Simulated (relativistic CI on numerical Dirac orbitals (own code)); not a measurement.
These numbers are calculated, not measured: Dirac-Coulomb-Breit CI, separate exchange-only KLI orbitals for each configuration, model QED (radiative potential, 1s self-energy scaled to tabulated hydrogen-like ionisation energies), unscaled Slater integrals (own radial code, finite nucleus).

CI space (outside the closed core 1s2): 2s²2p⁵, 2s2p⁶, 2s²2p⁴3s, 2s²2p⁴3p, 2s²2p⁴3d, 2p⁶3s, 2p⁶3p, 2p⁶3d, 2s2p⁵3s, 2s2p⁵3p, 2s²2p⁴4s, 2s2p⁵3d, 2s²2p⁴4p, 2s²2p⁴4d, 2s²2p⁴4f, 2s²2p³3s², 2s²2p³3s3p, 2s²2p⁴5s, 2s²2p³3s3d, 2s²2p⁴5p, 2s²2p³3p², 2s²2p⁴5d, 2s²2p⁴5f, 2s²2p⁴5g, 2s²2p³3p3d, 2s2p⁵4s, 2s2p⁴3s², 2s²2p³3d², 2s2p⁵4p, 2s2p⁵4d, 2s2p⁵4f, 2s2p⁴3s3p, 2s2p⁴3s3d, 2s2p⁴3p², 2s2p⁴3p3d, 2s2p⁵5s. Levels of other configurations are missing.

At this charge energies of transitions that change n are usually good to better than 1 %, and those within a shell (Δn = 0) to a few per cent.

Outline of the computed level scheme of Md XCIII. Lowest level of each configuration: 2s²2p⁵ ²P°3/2 at 0.0 eV; 2s2p⁶ ²S1/2 at 7090.3 eV; 2s²2p⁴3s ⁴P5/2 at 15508.4 eV; 2s²2p⁴3p ²D°5/2 at 15739.1 eV; 2s²2p⁴3d ²F7/2 at 17752.8 eV; 2s2p⁵3s ⁴P°5/2 at 22519.6 eV; 2s2p⁵3p ²D5/2 at 22754.8 eV; 2s²2p⁴4s ²P3/2 at 22878.3 eV; 2s²2p⁴4p ²D°5/2 at 22972.1 eV.

Some strong electric-dipole decays among the lowest 45 levels: 2s²2p⁴3d ²P3/2 → 2s²2p⁵ ²P°3/2 (7.3e+15 s⁻¹); 2s²2p⁴3d ²D5/2 → 2s²2p⁵ ²P°3/2 (6.5e+15 s⁻¹); 2s²2p⁴3d ²D5/2 → 2s²2p⁵ ²P°3/2 (3.4e+15 s⁻¹); 2s²2p⁴3d ²P1/2 → 2s²2p⁵ ²P°3/2 (2.7e+15 s⁻¹); 2s2p⁵3p ²P1/2 → 2s²2p⁵ ²P°3/2 (2.2e+15 s⁻¹); 2s2p⁵3p ²D5/2 → 2s²2p⁵ ²P°3/2 (2.1e+15 s⁻¹); 2s²2p⁴3d ⁴P1/2 → 2s²2p⁵ ²P°3/2 (1.6e+15 s⁻¹); 2s²2p⁴4s ²P3/2 → 2s²2p⁵ ²P°3/2 (1.3e+15 s⁻¹).

LS names give the leading component of a level, which can be under half, so a name can repeat, a term be missing and a line seem to break the LS rules.

Timing: the calculation behind this needed 2.1 s of wall time on one thread (processor not recorded).
